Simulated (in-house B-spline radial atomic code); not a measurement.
Ionisation energies with and without relativity, with size and susceptibility from the Dirac run. Dirac energy differences include first-order Breit, QED and recoil terms. NIST's values go from ground level to ground level; the uncertainty of those that are theory runs from under 0.1 % in few-electron ions to several per cent in heavy many-electron ones. Computed with a radial B-spline atomic code at the basis-set limit: non-relativistic Hartree-Fock and Dirac-Hartree-Fock, averages of the configuration (point nuclei without relativity, finite nuclei with it).

For ions that NIST doesn't list, the configuration is carried over from the isoelectronic series.

```csv
ion,configuration,configuration after,ionisation non-relativistic (eV),ionisation Dirac Breit and QED (eV),tabulated value (eV),radius at density 0.001 (bohr),diamagnetic susceptibility (10⁻⁶ cm³/mol)
Br4+,[Ar] 3d10 4s2 4p1,[Ar] 3d10 4s2,58.17,58.32,59.595,3.063,-12.591
Sr4+,[Ar] 3d10 4s2 4p4,[Ar] 3d10 4s2 4p3,70.78,71.01,70.7,3,-14.964
Ac4+,[Xe] 4f14 5d10 6s2 6p5,[Xe] 4f14 5d10 6s2 6p4,?,?,?,?,?
Hs4+,[Rn] 5f14 6d4,[Rn] 5f14 6d3,?,?,?,?,?
Mc4+,[Rn] 5f14 6d10 7s1,[Rn] 5f14 6d9 7s1,70.26,65.45,-,3.319,-40.779
```

Problem. Fill in the row of Ac4+.

Solution. ionisation non-relativistic (eV): 56.09; ionisation Dirac Breit and QED (eV): 57.77; tabulated value (eV): 55; radius at density 0.001 (bohr): 3.548; diamagnetic susceptibility (10⁻⁶ cm³/mol): -37.039.

Problem. Fill in the row of Hs4+.

Solution. ionisation non-relativistic (eV): 51.34; ionisation Dirac Breit and QED (eV): 48.88; tabulated value (eV): 51.2; radius at density 0.001 (bohr): 3.422; diamagnetic susceptibility (10⁻⁶ cm³/mol): -37.887.

Run times: 20 timed runs behind this took 0.05 to 1.9 s of wall time each (median 0.4 s), on one thread (processor not recorded).
